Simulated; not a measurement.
Results of a calculation; reference values are marked as such.
Species: Bi4+. Configuration: [Xe] 4f14 5d9 6s1 6p1 (not the ground configuration). Code: a radial shooting solver on a logarithmic mesh with Libxc functionals. Model: scalar-relativistic Kohn-Sham, SCAN, spin-polarised, spherical densities, finite nucleus; open shells are filled with parallel spins first (spin-orbit coupling, left out, can overturn this in heavy ions); meta-GGA in the generalised Kohn-Sham scheme; Fermi nuclear charge, rms radius 5.5211 fm.

Unscreened Slater integrals over Kohn-Sham orbitals (eV). They are taken over the spin-up orbitals.

integral     value
F0(6p,6p)   10.750
F2(6p,6p)   5.9743
F0(6p,6s)   11.568
G1(6p,6s)   7.4347
F0(6p,5d)   12.931
F2(6p,5d)   4.5227
G1(6p,5d)   1.6845
G3(6p,5d)   1.5095
F0(6p,5p)   13.333
F2(6p,5p)   3.6408
G0(6p,5p)  0.65569
G2(6p,5p)  0.90344
F0(6s,6s)   12.735
F0(6s,5d)   14.871
G2(6s,5d)   3.0676
F0(6s,5p)   15.468
G1(6s,5p)   1.3065
F0(5d,5d)   20.670
F2(5d,5d)   10.909
F4(5d,5d)   7.3342
F0(5d,5p)   22.820
F2(5d,5p)   11.697
G1(5d,5p)   14.344
G3(5d,5p)   8.9714
F0(5p,5p)   25.982
F2(5p,5p)   14.061

Derived for the open shells (J is the average intra-shell exchange parameter used in DFT+U). 5d: Racah B = F2/49 - 5 F4/441 = 0.1395 eV, C = 35 F4/441 = 0.5821 eV, C/B = 4.17, F4/F2 = 0.672, J = (F2 + F4)/14 = 1.303 eV. 6p: J = F2/5 = 1.195 eV.

Time and hardware: the run behind this took 0.29 s (wall time) on one thread (processor not recorded).
